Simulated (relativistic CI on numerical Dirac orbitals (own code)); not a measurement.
**Slater and spin-orbit integrals, Ac⁸⁷⁺**

Method of calculation: Dirac-Coulomb-Breit CI, KLI orbitals optimised for each configuration, model QED (radiative potential, 1s self-energy scaled to tabulated hydrogen-like ionisation energies), unscaled Slater integrals (own radial code, finite nucleus).

Slater integrals F^k, G^k are unscaled and averaged over j, outside the closed core (none); ζ comes from projecting the Hamiltonian with its Breit term on Σ l·s of the shell.

- 1s 2s: G^0(1s,2s) = 690760 cm⁻¹; <r>(1s) = 0.0142, <r^2>(1s) = 0.0002817, <r>(2s) = 0.05656, <r^2>(2s) = 0.003842 (bohr units).
- 1s 2p: G^1(1s,2p) = 916500, ζ(2p) = 2.0012e+07 cm⁻¹; <r>(1s) = 0.0142, <r^2>(1s) = 0.0002816, <r>(2p) = 0.05133, <r^2>(2p) = 0.00324 (bohr units).
- 1s 3s: G^0(1s,3s) = 177020 cm⁻¹; <r>(1s) = 0.01419, <r^2>(1s) = 0.0002813, <r>(3s) = 0.1334, <r^2>(3s) = 0.02049 (bohr units).

Averages of the first 10 configurations, taken without configuration mixing, which lowers the lowest level and can move excited configurations by several eV; other configurations of the list can lie among them:

| Configuration | Parity | States | Average energy above the lowest level (eV) |
| --- | --- | --- | --- |
| 1s2 | even | 1 | 1 |
| 1s 2s | even | 4 | 89040 |
| 1s 2p | odd | 12 | 91630 |
| 1s 3s | even | 4 | 106664 |
| 1s 3p | odd | 12 | 107432 |
| 1s 3d | even | 20 | 107981 |
| 1s 4s | even | 4 | 112654 |
| 1s 4p | odd | 12 | 112974 |
| 1s 4d | even | 20 | 113204 |
| 1s 4f | odd | 28 | 113287 |

A run of the calculation behind this took 2.5 s on one thread (processor not recorded).
